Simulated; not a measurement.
Initial-state core-level shifts of neutral bohrium when its valence configuration changes from [Rn] 5f14 6d5 7s2. All-electron calculation, Dirac Kohn-Sham, PBE, spin-unpolarised, spherical densities, point nucleus; open shells fill j = l - 1/2 first. Program: a radial shooting solver on a logarithmic mesh with Libxc functionals. Shifts are changes of the shell-averaged eigenvalues in eV (positive: less bound).

valence                    3s       3d       4d       6s
5f14 6d5 7s1 7p1       -1.233   -1.232   -1.237   -1.231
5f13 6d6 7s2           -8.012   -7.998   -7.829   -4.172
5f14 6d4.5 7s2 7p0.5   -1.193   -1.196   -1.194   -1.205
5f14 6d4 7s1 7p2       -3.607   -3.612   -3.610   -3.620
5f14 6d6 7s1           +0.963   +0.969   +0.961   +0.997
5f13 6d6 7s1 7p1       -9.256   -9.241   -9.078   -5.414
5f12 6d6 7s2 7p1      -19.022  -18.999  -18.606  -10.984
5f13 6d5 7s1 7p2      -11.785  -11.777  -11.604   -7.935
5f13 6d5 7s2 7p1      -10.612  -10.605  -10.426   -6.768

Cost: 10 timed runs behind this needed 0.32 to 0.35 s of wall time each (median 0.34 s), on one thread (processor not recorded).
